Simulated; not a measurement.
Values are calculated unless marked as measured or tabulated.
Correlation energies from several functionals, in hartree. Species: Sb4+ [Kr] 4d10 5s1; Cu+ [Ar] 3d10; Rn [Rn]; Bh [Rn] 5f14 6d5 7s2. Level of theory: non-relativistic Kohn-Sham, PBE, spin-polarised, spherical densities, point nucleus (a radial shooting solver on a logarithmic mesh with Libxc functionals). Every spin shell is full or empty, so the densities are truly spherical. Functionals are evaluated on that one density, not self-consistently.

[
 {"functional": "PW92", "Sb4+": "-4.6719", "Cu+": "-2.5138", "Rn": "-8.9914", "Bh": "-11.543"},
 {"functional": "VWN5", "Sb4+": "-4.6926", "Cu+": "-2.5258", "Rn": "-9.0269", "Bh": "-11.588"},
 {"functional": "Chachiyo", "Sb4+": "-4.6129", "Cu+": "-2.4748", "Rn": "-8.8947", "Bh": "-11.424"},
 {"functional": "PBE", "Sb4+": "-2.5920", "Cu+": "-1.3261", "Rn": "-5.3235", "Bh": "-6.9788"},
 {"functional": "PBEsol", "Sb4+": "-2.9291", "Cu+": "-1.5187", "Rn": "-5.9524", "Bh": "-7.7625"},
 {"functional": "P86", "Sb4+": "-2.9328", "Cu+": "-1.5020", "Rn": "-5.9824", "Bh": "-7.8097"},
 {"functional": "PW91", "Sb4+": "-2.8055", "Cu+": "-1.4399", "Rn": "-5.7063", "Bh": "-7.4601"},
 {"functional": "AM05", "Sb4+": "-4.3580", "Cu+": "-2.3143", "Rn": "-8.4811", "Bh": "-10.947"},
 {"functional": "TPSS", "Sb4+": "-2.5925", "Cu+": "-1.3293", "Rn": "-5.3212", "Bh": "-6.9725"},
 {"functional": "revTPSS", "Sb4+": "-2.6194", "Cu+": "-1.3502", "Rn": "-5.3668", "Bh": "-7.0227"},
 {"functional": "SCAN", "Sb4+": "-2.5742", "Cu+": "-1.3407", "Rn": "-5.3452", "Bh": "-7.0509"},
 {"functional": "r2SCAN", "Sb4+": "-2.5881", "Cu+": "-1.3474", "Rn": "-5.3655", "Bh": "-7.0528"}
]

Run times: 4 timed runs behind this needed 0.2 to 0.39 s of wall time each, on one thread (processor not recorded).
